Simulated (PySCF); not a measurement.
Vertical excitations of a molecule C4H10N, multiplicity 2 from TDA-LC-ωPBE/def2-SVPD in PySCF 2.14.0, as energy in eV (oscillator strength): 2.21 (0.000), 6.14 (0.000), 6.77 (0.040), 7.40 (0.016), 7.61 (0.000), 7.75 (0.006), 7.81 (0.004), 8.40 (0.023), 8.50 (0.006), 8.51 (0.000). The structure is a stationary point at TPSSh-D3(BJ)/def2-SVP. The values are those of a single conformer.

Q: Pick the molecule that these values belong to.
A. CC[N]CC
B. [CH2]CNCC
C. [CH2]C(C)(C)N
D. CC(C)(C)[NH]

A: A, CC[N]CC
